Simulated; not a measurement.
The promethium ion Pm3+, 58 electrons, occupied as [Xe] 4f4. All-electron calculation, scalar-relativistic Kohn-Sham, PW91, spin-polarised, spherical densities, point nucleus; open shells are filled with parallel spins first (spin-orbit coupling, left out, can overturn this in heavy ions). Program: a radial shooting solver on a logarithmic mesh with Libxc functionals.

Normalised radial functions P(r) = r R(r), r in bohr:

```
   r/bohr * 5s up, o 4f up (the largest magnitude, 1.04, reaches the edge; | marks zero, & curves that meet)
 0.001097                             o*
 0.001463                             o*
 0.001951                             o *
 0.002623                             o *
 0.003498                             o  *
 0.004666                             o  *
 0.006223                             o   *
   0.0083                             o   *
  0.01107                             o   *
  0.01476                             o   *
  0.01969                             o  *
  0.02648                             o*
  0.03531                           * o
   0.0471                        *    o
  0.06282                      *      o
  0.08378                        *    |o
   0.1117                             * o
    0.149                             |   o  *
   0.1988                             |       o *
   0.2673                             |   *         o
   0.3565                     *       |                   o
   0.4754               *             |                        o
   0.6341                       *     |                          o
   0.8458                             |           *            o
    1.128                             |                   o    *
    1.505                             |            o          *
    2.007                             |       o     *
    2.698                             |  o *
    3.598                             |&
    4.799                             &
    6.401                             &
```

5s up: eigenvalue -70.126 eV, 4 radial nodes at r = 0.0284, 0.112, 0.295, 0.699 bohr, <r> = 1.40 bohr, 90 % of the charge inside 2.00 bohr. 4f up: eigenvalue -32.914 eV, 0 radial nodes, <r> = 0.928 bohr, 90 % of the charge inside 1.57 bohr.

Timing: the calculation behind this took 0.29 s (wall time) on one thread (processor not recorded).
